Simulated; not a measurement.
Input (LC-wPBE/def2-TZVPD):

Input:
```yaml
crystal:
  periodic: [false, false, false]
  atoms:
    - {symbol: K, position_ang: [-0.00000000, -0.00000000, -1.27568738]}
    - {symbol: Cl, position_ang: [0.00000000, 0.00000000, 1.42576825]}
basis:
  gaussian:
    orbitals: def2-TZVPD
hamiltonian:
  xc: {name: LC-wPBE}
output: {forces: true}
```

End of the output:

```
WARN dft: RAYON_NUM_THREADS=1 ignored (pool sized by the plan → 1); use --threads N
Functional definition: LC-wPBE
integrals: 0.03 GiB planned
610 factors; their error is unknown
integrals: 0.06 GiB planned
248 factors; integrals over basis functions are off by at most 1.1e-4 eV
mean field: 0.21 GiB planned
mean field evaluation 1: about -28841.1522 eV, gradient 2.3e1 eV
mean field evaluation 2: about -28842.2045 eV, gradient 1.8e1 eV
mean field evaluation 4: about -28842.6647 eV, gradient 2.1e-1 eV
mean field evaluation 8: about -28842.6500 eV, gradient 1.8e-2 eV
mean field -28842.65003724 eV, -1059.9478386184 hartree, gradient 2.9e-5 eV, S^2 0.000000; 0 other end points of the search recorded, 0 dependent functions left out
the calculation of the forces begins
reference -28842.65003728 eV, -1059.9478386195 hartree; 18, 18 occupied and 64, 64 virtual orbitals, 610 factors
Total energy: -28842.65003728 eV, -1059.9478386195 hartree
Atom 0 at    -0.000000    -0.000000    -1.275687 Å, force    -0.000000    -0.000000     0.016614 eV/Å
Atom 1 at     0.000000     0.000000     1.425768 Å, force     0.000000     0.000000    -0.016614 eV/Å
Dipole moment:     0.000000    -0.000000    -2.206993 e Å
```
